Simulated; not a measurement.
Reactions of `O[Si](Cl)(Br)Br`.

Gas-phase electronic energies from the program, PBE0-D4/def2-TZVP geometries. CCSD(T)/CBS is the MP2 limit (def2-TZVPP, def2-QZVPP) plus CCSD(T) − MP2 in def2-TZVPP, frozen cores. This one scheme is used for every species. DFT in def2-TZVPP. Elements past krypton have def2 core potentials. For Br, Ge, In, Se, Sn outer-core shells are correlated without core-valence functions, which leaves a few kJ/mol of doubt a bond. Scalar relativity is left out up to krypton. Each species was taken in one conformer, which may not be the lowest.

```tsv
reaction	PBE-D4 (kJ/mol)	HF/CBS(def2) (kJ/mol)	ωB97M-V (kJ/mol)	PBE0-D4 (kJ/mol)
`O[Si](Cl)(Br)Br` + `CBF` → `C[Si](O)(Cl)Br` + `FBBr`	-5	-2	-3	-3
`O[Si](Cl)(Br)Br` + HBr → `O[Si](Br)(Br)Br` + HCl	4	10	7	4
`O[Si](Cl)(Br)Br` + `C[O][InH][Cl]` → `O[SiH](Cl)Br` + `C[O][In]([Cl])[Br]`	-25	-57	-27	-28
`O[Si](Cl)(Br)Br` + `C[Se][AlH][F]` → `F[Si](Cl)(Br)Br` + `C[Se][AlH][OH]`	15	16	15	16
`O[Si](Cl)(Br)Br` + `F[Si]1(F)BC1` → `O[Si](F)(Cl)Br` + `F[Si]1(Br)BC1`	-12	-19	-12	-13
`O[Si](Cl)(Br)Br` + `C[O][Sn]([CH3])([F])[SH]` → `O[Si](F)(Br)Br` + `C[O][Sn]([CH3])([SH])[Cl]`	-72	-100	-82	-80
`O[Si](Cl)(Br)Br` + `C[O][Ge]([F])([F])[F]` → `CO[Si](O)(Cl)Br` + `[F][Ge]([F])([F])[Br]`	-58	-67	-63	-60
```

(1) Give the CCSD(T)/CBS values in the same order. (Best estimate.)

Largest T1 diagnostic: 0.016, for `C[O][InH][Cl]`.

Answers

(1) Computed: -3, 4, -34, 16, -12, -84, -57 kJ/mol.

Wall-clock times of runs on species here: PBE0-D4/def2-TZVP vibrational analysis (16 runs), 1.5 s to 5.1 min each. They ran on 2 to 4 threads of various AMD EPYC, Arm Neoverse and Intel Xeon processors (where recorded), plus one NVIDIA H100 GPU for one of the runs. Some shared hosts and GPUs; development build.
